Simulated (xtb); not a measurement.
aniline (C6H7N), SMILES c1(ccccc1)N. All values are semi-empirical tight-binding results from xtb (GFN2-xTB unless named), good for trends rather than for accurate numbers. Coordinates come from a GFN2-xTB optimisation. One conformer was computed; it need not be the lowest.

Optimised geometry:

```xyz
14

N      2.3094     0.0725     0.0000
C      0.9297    -0.0010     0.0000
C      0.2191    -0.0023     1.2005
C     -1.1617    -0.0011     1.1958
C     -1.8605    -0.0012     0.0000
C     -1.1617    -0.0011    -1.1958
C      0.2191    -0.0023    -1.2005
H      2.7707    -0.2179    -0.8469
H      2.7707    -0.2179     0.8469
H      0.7617    -0.0028     2.1356
H     -1.6971    -0.0037     2.1344
H     -2.9400    -0.0033     0.0000
H     -1.6971    -0.0037    -2.1344
H      0.7617    -0.0028    -2.1356
```
Charge 0, spin multiplicity 1.

| Quantity | Result |
|---|---|
| point group as xtb finds it | Cs |
| orbital gap | 3.96 eV |
| dipole moment | 1.95 D |
| zero-point energy | 71.2 kcal/mol |
| G − E(el) at 298.15 K (modified RRHO) | 52.9 kcal/mol |
| static polarisability (D4 model) | 76.9 bohr³ |
| solvation energy, GFN2-xTB/ALPB(water) | -3.5 kcal/mol |
| solvation energy, GFN2-xTB/ALPB(hexane) | -4.8 kcal/mol |

Q: Give the IR lines (harmonic; lines under 4 % of the strongest left out, lines within 3 cm⁻¹ merged). (An estimate is asked for; the answer gives what the named calculation found.)

A: ν (cm⁻¹): 347 (w), 470 (w), 557 (vs), 754 (m), 1305 (m), 1516 (m), 1615 (m), 3064 (w), 3079 (m), 3094 (w) (against the strongest line: vs over 80 %, s over 45 %, m over 15 %, w over 4 %, vw less)

Q: Give the atomic charges and the Wiberg bond orders between heavy atoms. (The exact figures need the calculation; the answer reports its results.)

A: charges (e) N1 -0.28, C2 0.08, C3 -0.06, C4 -0.03, C5 -0.05, C6 -0.03, C7 -0.06, H8 0.16, H9 0.16, H10 0.02, H11 0.03, H12 0.02, H13 0.03, H14 0.02. Bond orders N1–C2 1.15, C2–C3 1.35, C3–C4 1.46, C4–C5 1.43, C5–C6 1.43, C2–C7 1.35, C6–C7 1.46.
